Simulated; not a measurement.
All-electron atom: Sg I in [Rn] 5f14 6d4 7s1 7p1 (not the ground configuration).

Method: scalar-relativistic Kohn-Sham, LDA (Slater exchange, Perdew-Wang correlation), spin-polarised, spherical densities, finite nucleus; open shells are filled with parallel spins first (spin-orbit coupling, left out, can overturn this in heavy ions); Fermi nuclear charge, rms radius 5.97 fm (estimated from 0.836 A^(1/3) + 0.57 fm); computed with a radial shooting solver on a logarithmic mesh with Libxc functionals.

Energy parts (eV):
| part | energy |
|---|---|
| total | -1100297.86 |
| kinetic | 1393306.44 |
| electron-nucleus | -2876538.88 |
| Hartree | 399135.76 |
| exchange-correlation | -16201.19 |

Orbitals (lengths in bohr, moments of r in powers of bohr):
orbital,occ.,eigenvalue (eV),<r>,<1/r>
1s up,1,-165583.6,0.01088,163.0
1s down,1,-165583.5,0.01088,163.0
2s up,1,-32823.41,0.04561,38.53
2s down,1,-32823.32,0.04561,38.53
2p up,3,-25598.84,0.04466,29.09
2p down,3,-25598.76,0.04466,29.09
3s up,1,-8653.399,0.1184,13.92
3s down,1,-8653.361,0.1184,13.92
3p up,3,-6708.120,0.1263,11.34
3p down,3,-6708.082,0.1263,11.34
3d up,5,-5381.434,0.1160,10.31
3d down,5,-5381.376,0.1160,10.31
4s up,1,-2387.173,0.2532,6.106
4s down,1,-2387.100,0.2532,6.106
4p up,3,-1755.878,0.2798,5.112
4p down,3,-1755.805,0.2798,5.112
4d up,5,-1250.671,0.2888,4.595
4d down,5,-1250.588,0.2888,4.595
4f up,7,-759.7301,0.2763,4.249
4f down,7,-759.6532,0.2763,4.249
5s up,1,-580.4834,0.5056,2.870
5s down,1,-580.3300,0.5056,2.870
5p up,3,-373.3615,0.5792,2.393
5p down,3,-373.2145,0.5792,2.393
5d up,5,-194.6799,0.6617,2.024
5d down,5,-194.5065,0.6614,2.025
6s up,1,-92.7322,1.083,1.242
6s down,1,-91.8858,1.078,1.249
6p up,3,-42.7905,1.376,0.9455
6p down,3,-41.1874,1.361,0.9571
5f up,7,-31.4884,0.8662,1.517
5f down,7,-31.0219,0.8593,1.526
7s up,1,-9.1026,2.882,0.4369
7s down,0,-6.3862,3.005,0.4219
6d up,4,-6.2124,2.262,0.5699
6d down,0,-3.6080,2.303,0.5708
7p up,1,-2.5366,4.465,0.2793
7p down,0,-0.9935,5.688,0.2224

The highest occupied level is 7p up at -2.537 eV. The configuration is held as typed, so some empty levels lie below it. The density falls to 0.001 e/bohr^3 at r = 5.02 bohr. The spin density at the nucleus is 694.3 e/bohr^3 (1s 1.4, 2s -3.0, 3s 1.4, 4s 1.2, 5s 0.4, 6s -85.9, 7s 778.8). The electron density at the nucleus is 2.33e+07 e/bohr^3 (large components only).

Timing: the calculation behind this took 0.46 s on one thread (processor not recorded).
